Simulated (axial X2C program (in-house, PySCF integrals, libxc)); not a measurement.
**Curves of NhC by EOM-EA-CCSD**

Computed with an in-house all-electron X2C program for linear molecules (integrals from PySCF): two-component X2C with atomic mean-field Coulomb and Gaunt terms, Gaussian nuclei, basis Nh dyall-acv3z, C dyall-av3z with contracted cores.

Energies in eV from the lowest point of the lowest state; states are followed by energy order within each Ω. Reference: NhC⁺, 16 electrons correlated in 92 virtual spinors with an MP2 remainder; levels at this size can be off by some tenths of an eV. Masses 286.000 and 12.000 u.

| R (Å) | (1)Ω=3/2 | (1)Ω=1/2 | (2)Ω=1/2 |
| --- | --- | --- | --- |
| 1.963 | 0.0249 | 0.5996 | 3.0850 |
| 2.049 | 0.0000 | 0.4325 | 2.7804 |
| 2.134 | 0.0464 | 0.3628 | 2.5336 |
| 2.230 | 0.1472 | 0.3640 | 2.2985 |
| 2.326 | 0.2783 | 0.4232 | 2.0951 |
| 2.454 | 0.4818 | 0.5589 | 1.8664 |

No minimum in range: (2)Ω=1/2; the order of states may turn beyond it. T1 of the reference reaches 0.031 (Lee–Taylor). Curves followed by order can swap character. Number of frozen shells: Nh 6 s, 5 p, 3 d, 2 f; C 1 s. Roots with under 60 % one-particle weight at any point are counted in the labels but not shown, and the list ends where the roots sought for some Ω run out; states that need a further excitation are missing and may lie low or lowest. Curves with a minimum but no constants failed the fit check.

Run times: 7 timed runs behind this (inputs of 2 atoms) took 32 s to 4.9 min of wall time each (median 37 s), on one thread of Arm Neoverse V2. The hosts were shared, so the times are rough.
